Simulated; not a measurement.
Ti13+, 9 electrons, occupied as [He] 2s2 2p5. Method: scalar-relativistic Kohn-Sham, PBE, spin-polarised, spherical densities, point nucleus; open shells are filled with parallel spins first; computed with a radial shooting solver on a logarithmic mesh with Libxc functionals.

Normalised radial functions P(r) = r R(r), r in bohr:

| r | 2s down | 3s up |
|---|---|---|
| 0.005566 | 0.3127 | 0.1492 |
| 0.006963 | 0.3778 | 0.1803 |
| 0.008711 | 0.4526 | 0.2159 |
| 0.0109 | 0.5365 | 0.2559 |
| 0.01363 | 0.6273 | 0.2990 |
| 0.01706 | 0.7205 | 0.3431 |
| 0.02117 | 0.8055 | 0.3830 |
| 0.02649 | 0.8772 | 0.4160 |
| 0.03314 | 0.9154 | 0.4321 |
| 0.04146 | 0.8983 | 0.4206 |
| 0.05186 | 0.8006 | 0.3687 |
| 0.06489 | 0.5975 | 0.2642 |
| 0.08053 | 0.2867 | 0.1068 |
| 0.1007 | -0.1519 | -0.1114 |
| 0.126 | -0.6742 | -0.3624 |
| 0.1577 | -1.2064 | -0.5972 |
| 0.1973 | -1.6411 | -0.7406 |
| 0.2468 | -1.8651 | -0.7080 |
| 0.3088 | -1.8079 | -0.4397 |
| 0.3832 | -1.5024 | 0.0304 |
| 0.4794 | -1.0363 | 0.6218 |
| 0.5998 | -0.5777 | 1.1123 |
| 0.7504 | -0.2488 | 1.2949 |
| 0.9388 | -0.0778 | 1.1050 |
| 1.175 | -0.0164 | 0.6953 |
| 1.458 | -0.0023 | 0.3235 |
| 1.824 | -0.0002 | 0.0993 |
| 2.282 | 0.0000 | 0.0189 |

2s down: eigenvalue -912.59 eV, 1 radial node at r = 0.0938 bohr, <r> = 0.315 bohr, 90 % of the charge inside 0.486 bohr. 3s up (empty): eigenvalue -341.70 eV, 2 radial nodes at r = 0.0904, 0.379 bohr, <r> = 0.794 bohr, 90 % of the charge inside 1.15 bohr.

The calculation behind this took 0.12 s (wall time) on one thread (processor not recorded).
